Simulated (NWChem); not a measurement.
|  | SMILES | formula | geometry optimised at |
|---|---|---|---|
| A | [SiH][SiH3] | Si2H4, singlet | PBE0/def2-SVP |
| B | [Cl][In]([Cl])[I] | InICl2 | PBE0/def2-SVP |
| C | [Cl][In]([Cl])[Cl] | InCl3 | PBE0/def2-SVP |
| D | [Cl][InH][Cl] | InHCl2 | PBE0/def2-SVP |

### Question
Rank by lowest singlet excitation energy, lowest first, as NWChem gives it at PBE0/def2-SVPD, TDA; def2 core potentials past Kr.

### Answer
A (1.98 eV), B (3.87 eV), C (4.84 eV), D (5.59 eV)
